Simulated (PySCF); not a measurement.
Field gradients from PBE0/pcSseg-1 densities (PySCF, non-relativistic) at PBE0-D3(BJ)/def2-SVP geometries, isolated species, one conformer each; χzz is the principal value of largest magnitude, with Q(14N) = 0.02044 b, Q(17O) = −0.0256 b. These gradients aren't converged with respect to the basis.

(1) These 14N couplings (χzz in MHz, η) are listed in rising order: (-6.157, 0.09); (-5.519, 0.13); (-4.983, 0.38); (-4.556, 0.06); (-4.181, 0.28); (2.685, 0.80). Assign them to: the silicon-bound nitrogen of `CN[SiH2]OC(C)=O`; N4 (silicon-bound nitrogen) in `[CH3:1][B:2]([CH3:3])[N:4]1[CH2:5][CH2:6][NH:7][SiH2:8]1`; the imine nitrogen of `C=C/C=N\C=O`; the secondary amine nitrogen of `CNC1CC[AsH]CC1`; the aniline-type nitrogen of `Nc1ccoc1`; the nitrile nitrogen of `N#CC[C@@H]1CO1`.

(2) These 17O couplings (χzz in MHz, η) are listed in rising order: (-8.889, 0.11); (-8.235, 0.06); (-7.879, 0.04); (11.30, 0.36); (12.48, 0.85); (13.61, 0.09). Assign them to: the cyclic ether oxygen of `N#C[C@H]1CCO1`; O4 (oxygen singly bound to a carbonyl carbon) in `[CH3:1][NH:2][SiH2:3][O:4][C:5]([CH3:6])=[O:7]`; the carbonyl oxygen of `C=C/C=N\C=O`; the epoxide oxygen of `N#CC[C@@H]1CO1`; the furan-type oxygen of `Cc1cocn1`; the furan-type oxygen of `Nc1ccoc1`.

## Answers

(1) -6.157 MHz, η 0.09: the secondary amine nitrogen of `CNC1CC[AsH]CC1`; -5.519 MHz, η 0.13: the aniline-type nitrogen of `Nc1ccoc1`; -4.983 MHz, η 0.38: the silicon-bound nitrogen of `CN[SiH2]OC(C)=O`; -4.556 MHz, η 0.06: the nitrile nitrogen of `N#CC[C@@H]1CO1`; -4.181 MHz, η 0.28: the imine nitrogen of `C=C/C=N\C=O`; 2.685 MHz, η 0.80: N4 (silicon-bound nitrogen) in `[CH3:1][B:2]([CH3:3])[N:4]1[CH2:5][CH2:6][NH:7][SiH2:8]1`.

(2) -8.889 MHz, η 0.11: the furan-type oxygen of `Nc1ccoc1`; -8.235 MHz, η 0.06: the furan-type oxygen of `Cc1cocn1`; -7.879 MHz, η 0.04: O4 (oxygen singly bound to a carbonyl carbon) in `[CH3:1][NH:2][SiH2:3][O:4][C:5]([CH3:6])=[O:7]`; 11.30 MHz, η 0.36: the carbonyl oxygen of `C=C/C=N\C=O`; 12.48 MHz, η 0.85: the cyclic ether oxygen of `N#C[C@H]1CCO1`; 13.61 MHz, η 0.09: the epoxide oxygen of `N#CC[C@@H]1CO1`.

All sites together:

| nucleus | site | Vzz (au) | η | χzz (MHz) |
| --- | --- | --- | --- | --- |
| 14N | the silicon-bound nitrogen of CN[SiH2]OC(C)=O | -1.038 | 0.38 | -4.983 |
| 14N | N4 (silicon-bound nitrogen) in [CH3:1][B:2]([CH3:3])[N:4]1[CH2:5][CH2:6][NH:7][SiH2:8]1 | 0.559 | 0.80 | 2.685 |
| 14N | the imine nitrogen of C=C/C=N\C=O | -0.871 | 0.28 | -4.181 |
| 14N | the secondary amine nitrogen of CNC1CC[AsH]CC1 | -1.282 | 0.09 | -6.157 |
| 14N | the aniline-type nitrogen of Nc1ccoc1 | -1.149 | 0.13 | -5.519 |
| 14N | the nitrile nitrogen of N#CC[C@@H]1CO1 | -0.949 | 0.06 | -4.556 |
| 17O | the cyclic ether oxygen of N#C[C@H]1CCO1 | -2.074 | 0.85 | 12.48 |
| 17O | O4 (oxygen singly bound to a carbonyl carbon) in [CH3:1][NH:2][SiH2:3][O:4][C:5]([CH3:6])=[O:7] | 1.310 | 0.04 | -7.879 |
| 17O | the carbonyl oxygen of C=C/C=N\C=O | -1.879 | 0.36 | 11.30 |
| 17O | the epoxide oxygen of N#CC[C@@H]1CO1 | -2.262 | 0.09 | 13.61 |
| 17O | the furan-type oxygen of Cc1cocn1 | 1.369 | 0.06 | -8.235 |
| 17O | the furan-type oxygen of Nc1ccoc1 | 1.478 | 0.11 | -8.889 |

Time and hardware: 8 timed runs behind this (PBE0/pcSseg-1 NMR shielding; inputs of 11 to 22 atoms) took 7.4 s to 2.5 min of wall time each (median 20 s), on one thread of various AMD EPYC and Intel Xeon processors (where recorded). Some hosts were shared, so the times are rough.
